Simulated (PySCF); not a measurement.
Si(Cl)2(F)(GeH3) (Cl₂FGeH₃Si), SMILES F[Si](Cl)(Cl)[GeH3]. Heavy atoms are numbered as in [F:1][Si:2]([Cl:3])([Cl:4])[GeH3:5]. Hydrogens are named by the atom that carries them.

Geometry optimised at B3LYP-D3(BJ)/def2-SVP. The structure was generated by enumeration, and PubChem lists no compound with its InChIKey, so it may never have been made.

Method: PBE/def2-TZVP (PySCF).

ESP charges are fitted to the potential on shells at 1.4 to 2.0 van der Waals radii. Atomic charges (e), one atom of each kind:

```csv
atom,meta-Löwdin,Löwdin,Mulliken,ESP fit
F1,-0.46,0.03,-0.25,-0.13
Si2,0.97,-0.67,0.57,0.16
Cl3,-0.25,0.26,?,-0.05
Ge5 (GeH3),0.05,0.23,?,0.04
H on Ge5,-0.02,-0.04,?,0.02
```

Some entries are withheld; supply them. (Estimate from the structure and the level; the computed values follow.)


- Cl3, Mulliken: -0.18
- Ge5 (GeH3), Mulliken: -0.05
- H on Ge5, Mulliken: 0.03
